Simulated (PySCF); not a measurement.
# How the electrostatic solvation energy scales with the dielectric constant

System: HCdFS (SMILES [F][Cd][SH]), singlet, geometry from GFN2-xTB (which bends F–Cd–S strongly, though two-coordinate Cd(II) is close to linear, so the dipole and the solvation energies are those of an unrealistic shape) (core potentials on Cd). Level: PySCF with HF/def2-SVP. Sums are taken with unrounded values, so a last digit can differ.

IEF-PCM at a fixed geometry gives E(solvent) - E(gas) = -35.74 kcal/mol in dimethylsulfoxide (ε = 46.826). Other solvents: methanol (ε = 32.613), dichloromethane (ε = 8.93), tetrahydrofuran (ε = 7.4257), chloroform (ε = 4.7113).

**Question.** Estimate the other solvents by scaling with f(ε) = (ε - 1)/(2ε + 1) (Onsager, for a dipole).

**Answer.** f = 0.4842 for dimethylsulfoxide; each estimate is -35.74 × f(ε)/0.4842.
| solvent | f(ε) | estimate (kcal/mol) | IEF-PCM run (kcal/mol) |
|---|---|---|---|
| methanol | 0.4774 | -35.24 | -35.17 |
| dichloromethane | 0.4205 | -31.04 | -30.49 |
| tetrahydrofuran | 0.4054 | -29.93 | -29.27 |
| chloroform | 0.3561 | -26.29 | -25.37 |
The scaling leaves out higher multipoles, the cavity's shape and the solute's polarisation. Cavity and dispersion terms are in neither column.
